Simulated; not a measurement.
Two isomers of CH6OS2Si: A = `OC(S)S[SiH3]`, B = `CS[SiH](O)S`.

Program: an electronic-structure code. Geometries: PBE0-D4/def2-TZVP. ΔE: electronic, gas phase. CCSD(T)/CBS adds triple-zeta CCSD(T) − MP2 to the extrapolated MP2 energy (def2 sets, frozen cores). DFT in def2-TZVPP. B3LYP here is the variant with VWN-RPA as its local correlation; programs differ in this. Each species was taken in one conformer, which may not be the lowest.

**Question.** Which isomer does CCSD(T)/CBS put lower? Give the gap. (Best estimate.)

**Answer.** The calculation gave: B, by 70.6 kcal/mol.

**Question.** Give E(B) − E(A) in kcal/mol with r2SCAN-D4, B3LYP, ωB97M-V, PBE-D4, CCSD/def2-TZVPP, MP2/def2-TZVPP, CCSD(T)/def2-TZVPP. (An estimate is asked.)

**Answer.** The calculation gave: r2SCAN-D4 -70.2, B3LYP -69.1, ωB97M-V -70.0, PBE-D4 -66.2, CCSD/def2-TZVPP -70.3, MP2/def2-TZVPP -71.9, CCSD(T)/def2-TZVPP -69.4. None reverses the order clearly.

Largest T1 diagnostic: 0.012.

From PBE to PBE0 (25 % exact exchange), in def2-TZVPP and without D4, E(B) − E(A) moves by −2.6 kcal/mol.

Wall times of runs on species here (11 atoms): PBE-D4/def2-TZVPP single point (2 runs), 2.6 to 3.1 s each; CCSD(T)/def2-TZVPP single point (2 runs), 2.8 to 3.3 min each. They ran on 4 threads of Arm Neoverse V1 or Arm Neoverse V2. The hosts were shared with other jobs. The program was a development build.
